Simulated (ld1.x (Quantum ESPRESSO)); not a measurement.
**Pseudopotential generation for copper: TM, revPBE, scalar-relativistic.**

The input file (ld1.x (Quantum ESPRESSO) 7.5):

```
&input
   title='Cu', zed=29., rel=1, dft='REVPBE', iswitch=3,
   config='[Ar] 3d10 4s0.75 4p0 4f-2',
   nld=4, rlderiv=3.60, eminld=-3.0, emaxld=5.0, deld=0.02
 /
 &inputp
   pseudotype=2, tm=.true., lloc=2,
   nlcc=.true.,
   file_pseudopw='Cu.UPF', file_wfcaegen='ae.wfc', file_wfcncgen='nc.wfc', file_beta='beta', file_chi='chi'
 /
4
4S  1  0   0.75   0.00  1.70  1.70  0.0
4P  2  1   0.00   0.00  3.15  3.15  0.0
4F  4  3  -2.00   0.25  3.30  3.30  0.0
3D  3  2  10.00   0.00  1.30  1.30  0.0
 &test
   configts(1)='3d10 4s0.75 4p0'
 /
```

Command:

```bash
ld1.x < Cu.in > Cu.out
```

The program printed (shortened: banner, matrices, multipoles, cross overlaps and the repeated all-electron block are left out):

```
Program LD1 v.7.5
     --------------------------- All-electron run ----------------------------

     Cu
     scalar relativistic calculation

     atomic number is 29.00
     dft =REVPBE   lsd =0 sic =0 latt =0  beta=0.20 tr2=1.0E-14
     Exchange-correlation= REVPBE
                           (   1   4   4   4   0   0   0)
     mesh =1199 r(mesh) = 100.25372 a.u. xmin = -7.00 dx = 0.01250
     1 Ry =  13.60569312 eV, c = 137.03599908

     n l     nl                  e(Ry)          e(Ha)          e(eV)
     1 0     1S 1( 2.00)      -650.7421      -325.3710     -8853.7971
     2 0     2S 1( 2.00)       -78.2369       -39.1185     -1064.4673
     2 1     2P 1( 6.00)       -67.5282       -33.7641      -918.7681
     3 0     3S 1( 2.00)        -8.5762        -4.2881      -116.6855
     3 1     3P 1( 6.00)        -5.4447        -2.7224       -74.0795
     3 2     3D 1(10.00)        -0.5094        -0.2547        -6.9311
     4 0     4S 1( 0.75)        -0.4550        -0.2275        -6.1900
     4 1     4P 1( 0.00)        -0.1435        -0.0718        -1.9531

     final scf error:  6.2E-15 reached in  35 iterations

     Etot =   -3309.904465 Ry,   -1654.952232 Ha,  -45033.544414 eV

     Ekin =    3359.155873 Ry,    1679.577936 Ha,   45703.643960 eV
     Encl =   -7965.421428 Ry,   -3982.710714 Ha, -108375.079544 eV
     Eh   =    1431.674702 Ry,     715.837351 Ha,   19478.926651 eV
     Exc  =    -135.313612 Ry,     -67.656806 Ha,   -1841.035481 eV

     normalization and overlap integrals

     s(1S/1S) =  1.000000  <r> =   0.0521  <r2> =    0.0037  r(max) =   0.0341
     s(2S/2S) =  1.000000  <r> =   0.2351  <r2> =    0.0652  r(max) =   0.1960
     s(2P/2P) =  1.000000  <r> =   0.2064  <r2> =    0.0523  r(max) =   0.1585
     s(3S/3S) =  1.000000  <r> =   0.7120  <r2> =    0.5864  r(max) =   0.6112
     s(3P/3P) =  1.000000  <r> =   0.7497  <r2> =    0.6655  r(max) =   0.6189
     s(3D/3D) =  1.000000  <r> =   1.0383  <r2> =    1.5315  r(max) =   0.6036
     s(4S/4S) =  1.000000  <r> =   2.8512  <r2> =    9.5764  r(max) =   2.2428
     s(4P/4P) =  1.000000  <r> =   4.5599  <r2> =   25.1426  r(max) =   3.3879

     ------------------------ End of All-electron run ------------------------

     --------------------- Generating NC pseudopotential ---------------------

      Generating local pot.: lloc=2, matching radius rcloc =   1.3000

      Computing core charge for nlcc:

       r > 0.36 : true rho core
       r < 0.36 : rho core = a sin(br)/r    a=  46.82  b=   6.61

      Integrated core pseudo-charge :  10.71

      Wfc   4S  rcut= 1.704  Using Troullier-Martins method

      Wfc   4P  rcut= 3.183  Using Troullier-Martins method

      Wfc   4F  rcut= 3.263  Using Troullier-Martins method

     ------------------- End of pseudopotential generation -------------------

     Computing logarithmic derivative in   3.58398
     Computing logarithmic derivative in   3.58398
     Computing the partial wave expansion
     R is outside the sphere for l=    0 j= 0.00
     R is outside the sphere for l=    1 j= 0.00
       no projector for channel:   2
     R is outside the sphere for l=    3 j= 0.00

     ---------------------- Testing the pseudopotential ----------------------

     Cu
     scalar relativistic calculation

     atomic number is 29.00   valence charge is 11.00
     dft =REVPBE   lsd =0 sic =0 latt =0  beta=0.20 tr2=1.0E-14
     mesh =1199 r(mesh) = 100.25372 xmin = -7.00 dx = 0.01250

     n l     nl             e AE (Ry)        e PS (Ry)    De AE-PS (Ry)
     3 2     3D   1(10.00)       -0.50942       -0.50943        0.00001
     1 0     4S   1( 0.75)       -0.45495       -0.45495       -0.00000
     2 1     4P   1( 0.00)       -0.14355       -0.14355        0.00000

     eps = 6.3E-15  iter = 30

     Etot =   -3309.904465 Ry,   -1654.952232 Ha,  -45033.544414 eV
     Etotps =  -124.942672 Ry,     -62.471336 Ha,   -1699.931648 eV

     Ekin =     145.247367 Ry,      72.623684 Ha,    1976.191106 eV
     Encl =    -317.584365 Ry,    -158.792182 Ha,   -4320.955407 eV
     Ehrt =      95.821004 Ry,      47.910502 Ha,    1303.711181 eV
     Ecxc =     -48.759997 Ry,     -24.379998 Ha,    -663.413551 eV
     (Ecc =     -26.063411 Ry,     -13.031705 Ha,    -354.610772 eV)
     Epseu=       0.333318 Ry,       0.166659 Ha,       4.535024 eV

     ---------------------- End of pseudopotential test ----------------------
```

Note: ghost states, extra bound levels that the all-electron valence spectrum of the same l lacks: s at -282.3 eV, p at -109.1 eV. A true bound ghost makes a file unfit for plane-wave use.

Generation and configuration tests took about 2.4 s on one core of a shared server CPU.

Transferability test of the new file with ld1.x, input:

```
&input
   title='Cu', zed=29., rel=1, dft='REVPBE', iswitch=2,
   config='[Ar] 3d10 4s0.75 4p0 4f-2'
 /
 &test
   file_pseudo='Cu.UPF', nconf=8,
   configts(1)='3d10 4s0.75 4p0',
   configts(2)='3d10 4s1 4p0',
   configts(3)='3d10 4s0 4p0',
   configts(4)='3d9 4s0 4p0',
   configts(5)='3d9 4s1 4p0',
   configts(6)='3d8 4s0 4p0',
   configts(7)='3d9 4s2 4p0',
   configts(8)='3d10 4s0 4p1'
 /
```

```bash
ld1.x < Cu.test.in > Cu.test.out
```

Pseudopotential blocks of its output, shortened (energy terms left out; the distinct warnings before each block abridged to one line each):

```
     ---------------------- Testing the pseudopotential ----------------------

     n l     nl             e AE (Ry)        e PS (Ry)    De AE-PS (Ry)
     3 2     3D   1(10.00)       -0.50942       -0.50943        0.00001
     1 0     4S   1( 0.75)       -0.45495       -0.45495       -0.00000
     2 1     4P   1( 0.00)       -0.14355       -0.14355        0.00000

     eps = 6.8E-15  iter = 30

     Etot =   -3309.904465 Ry,   -1654.952232 Ha,  -45033.544414 eV
     Etotps =  -124.942672 Ry,     -62.471336 Ha,   -1699.931649 eV

     ---------------------- End of pseudopotential test ----------------------

          Warning: n=1, l=0 expected 0 nodes, found 1
     ---------------------- Testing the pseudopotential ----------------------

     n l     nl             e AE (Ry)        e PS (Ry)    De AE-PS (Ry)
     3 2     3D   1(10.00)       -0.36432       -0.36511        0.00080
     1 0     4S   1( 1.00)       -0.33129       -0.33097       -0.00033
     2 1     4P   1( 0.00)       -0.05016       -0.05007       -0.00009

     eps = 4.1E-15  iter = 42

     Etot =   -3310.002596 Ry,   -1655.001298 Ha,  -45034.879561 eV
     Etotps =  -125.040766 Ry,     -62.520383 Ha,   -1701.266293 eV
     dEtot_ae =      -0.098132 Ry
     dEtot_ps =      -0.098094 Ry,   Delta E=      -0.000037 Ry

     ---------------------- End of pseudopotential test ----------------------

          ---------------------- Testing the pseudopotential ----------------------

     n l     nl             e AE (Ry)        e PS (Ry)    De AE-PS (Ry)
     3 2     3D   1(10.00)       -0.99458       -0.99239       -0.00219
     1 0     4S   1( 0.00)       -0.86284       -0.86485        0.00201
     2 1     4P   1( 0.00)       -0.47822       -0.47985        0.00162

     eps = 5.6E-15  iter = 16

     Etot =   -3309.413713 Ry,   -1654.706857 Ha,  -45026.867398 eV
     Etotps =  -124.451203 Ry,     -62.225602 Ha,   -1693.244880 eV
     dEtot_ae =       0.490752 Ry
     dEtot_ps =       0.491468 Ry,   Delta E=      -0.000717 Ry

     ---------------------- End of pseudopotential test ----------------------

          Warning: n=2, l=1 expected 0 nodes, found 1
     ---------------------- Testing the pseudopotential ----------------------

     n l     nl             e AE (Ry)        e PS (Ry)    De AE-PS (Ry)
     3 2     3D   1( 9.00)       -2.16838       -2.18487        0.01649  !
     1 0     4S   1( 0.00)       -1.63083       -1.63288        0.00205
     2 1     4P   1( 0.00)       -1.12445       -1.12445        0.00000

     eps = 9.0E-16  iter = 17

     Etot =   -3307.855172 Ry,   -1653.927586 Ha,  -45005.662360 eV
     Etotps =  -122.887717 Ry,     -61.443859 Ha,   -1671.972570 eV
     dEtot_ae =       2.049293 Ry
     dEtot_ps =       2.054954 Ry,   Delta E=      -0.005661 Ry

     ---------------------- End of pseudopotential test ----------------------

          ---------------------- Testing the pseudopotential ----------------------

     n l     nl             e AE (Ry)        e PS (Ry)    De AE-PS (Ry)
     3 2     3D   1( 9.00)       -1.37910       -1.39479        0.01569  !
     1 0     4S   1( 1.00)       -0.98851       -0.98522       -0.00329
     2 1     4P   1( 0.00)       -0.55781       -0.55551       -0.00230

     eps = 2.0E-15  iter = 19

     Etot =   -3309.158159 Ry,   -1654.579079 Ha,  -45023.390401 eV
     Etotps =  -124.189716 Ry,     -62.094858 Ha,   -1689.687168 eV
     dEtot_ae =       0.746306 Ry
     dEtot_ps =       0.752956 Ry,   Delta E=      -0.006649 Ry

     ---------------------- End of pseudopotential test ----------------------

          ---------------------- Testing the pseudopotential ----------------------

     n l     nl             e AE (Ry)        e PS (Ry)    De AE-PS (Ry)
     3 2     3D   1( 8.00)       -3.58653       -3.65150        0.06497  !
     1 0     4S   1( 0.00)       -2.52731       -2.84362        0.31632  !
     2 1     4P   1( 0.00)       -1.91273       -1.91273        0.00000

     eps = 6.4E-15  iter = 11

     Etot =   -3304.996124 Ry,   -1652.498062 Ha,  -44966.763038 eV
     Etotps =  -119.990232 Ry,     -59.995116 Ha,   -1632.550280 eV
     dEtot_ae =       4.908341 Ry
     dEtot_ps =       4.952439 Ry,   Delta E=      -0.044099 Ry

     ---------------------- End of pseudopotential test ----------------------

          ---------------------- Testing the pseudopotential ----------------------

     n l     nl             e AE (Ry)        e PS (Ry)    De AE-PS (Ry)
     3 2     3D   1( 9.00)       -0.69506       -0.71399        0.01893  !
     1 0     4S   1( 2.00)       -0.42152       -0.41796       -0.00356
     2 1     4P   1( 0.00)       -0.08403       -0.08254       -0.00149

     eps = 3.9E-15  iter = 24

     Etot =   -3309.856411 Ry,   -1654.928205 Ha,  -45032.890609 eV
     Etotps =  -124.884318 Ry,     -62.442159 Ha,   -1699.137704 eV
     dEtot_ae =       0.048054 Ry
     dEtot_ps =       0.058354 Ry,   Delta E=      -0.010300 Ry

     ---------------------- End of pseudopotential test ----------------------

          BEWARE! Errors in PS-KS equations
     Warning: n=3, l=2 expected 0 nodes, found 1
     ---------------------- Testing the pseudopotential ----------------------

     n l     nl             e AE (Ry)        e PS (Ry)    De AE-PS (Ry)
     3 2     3D   1(10.00)       -0.52159       -0.00000       -0.52159  !
     1 0     4S   1( 0.00)       -0.43841       -0.43841        0.00000
     2 1     4P   1( 1.00)       -0.12198       -0.00000       -0.12198  !

     eps = 5.8E-15  iter =135

     Etot =   -3309.702273 Ry,   -1654.851136 Ha,  -45030.793453 eV
     Etotps =   -58.471045 Ry,     -29.235522 Ha,    -795.539090 eV
     dEtot_ae =       0.202192 Ry
     dEtot_ps =      66.471627 Ry,   Delta E=     -66.269435 Ry

     ---------------------- End of pseudopotential test ----------------------
```
